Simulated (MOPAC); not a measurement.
MOPAC input (PM3):

```
PM3 FORCE THERMO(298,298) PRECISE LET GEO-OK AUX(PRECISION=9) THREADS=1
ClI

Cl    0.00000000 1    0.00000000 1   -1.69883486 1
I    -0.00000000 1    0.00000000 1    0.49297279 1
```

From the last part of the output:

```
     I    2   1.876489   1.876447

          HEAT OF FORMATION =      10.775825 KCALS/MOLE

          ZERO POINT ENERGY       0.485 KCAL/MOL

           NORMAL COORDINATE ANALYSIS (Total motion = 1 Angstrom)

   Root No.       1

                 1 Sig

                 339.0

           1    0.7816
           2   -0.0000
           3   -0.0000
           4   -0.2184
           5    0.0000
           6    0.0000

           MASS-WEIGHTED COORDINATE ANALYSIS (NORMAL COORDINATES)

   Root No.       1

                 1 Sig

                 339.0

           1    0.8841
           2   -0.0000
           3   -0.0000
           4   -0.4673
           5    0.0000
           6    0.0000

          DESCRIPTION OF VIBRATIONS

 VIBRATION          1    1Sig        ATOM PAIR     ENERGY CONTRIBUTION    RADIAL
 FREQUENCY           339.02         Cl1 -- I 2        +100.0% (100.0%)    100.0%
 TRANSITION DIPOLE   1.1245
 TRAVEL (Ang.)       0.0847
 REDUCED MASS       27.7113
 EFFECTIVE MASS     50.6084
 FORCE CONSTANT      1.8765

      SYMMETRY NUMBER FOR POINT-GROUP C*v =  1

          SYSTEM IS A GROUND STATE

 ClI

          MOLECULE IS LINEAR

          THERE ARE  1 GENUINE VIBRATIONS IN THIS SYSTEM
          THIS THERMODYNAMICS CALCULATION IS LIMITED TO
          MOLECULES WHICH HAVE NO INTERNAL ROTATIONS

                    CALCULATED THERMODYNAMIC PROPERTIES
                                          *
   TEMP. (K)   PARTITION FUNCTION   H.O.F.    ENTHALPY  HEAT CAPACITY ENTROPY
                                   KCAL/MOL   CAL/MOLE    CAL/K/MOL  CAL/K/MOL

 298.00  VIB.     0.1242D+01                   234.2016     1.5972     1.2160
         ROT.     0.1636D+04                   592.1869     1.9872    16.6921
         INT.     0.2031D+04                   826.3885     3.5844    17.9081
         TRA.     0.2000D+28                  1480.4672     4.9680    41.1604
         TOT.                       10.776    2306.8557     8.5524    59.0684

   *: NOTE: HEATS OF FORMATION ARE RELATIVE TO THE
            ELEMENTS IN THEIR STANDARD STATE AT 298K
              (=  Standard Enthalpy of Formation).

            Hvib:  Zero-point energy is not included.
                   frequencies of less than zero cm-1 are not included.
            Hrot = (3/2)RT
            Htra = (3/2)RT + pV = (5/2)RT

            Heat capacity is Cp, not Cv

          For more information, see: HTTP://OpenMOPAC.net/Manual/thermochemistry.html

           FORCE CONSTANT IN CARTESIAN COORDINATES (Millidynes/A)

    ATOM   CHEMICAL       X               Y               Z
   NUMBER   SYMBOL  FORCE CONSTANT  FORCE CONSTANT  FORCE CONSTANT

      1      Cl        1.876489        0.000334        0.000334
      2       I        1.876488        0.000334        0.000334

 **********************
 *                    *
 * JOB ENDED NORMALLY *
 *                    *
 **********************

 == MOPAC DONE ==
```
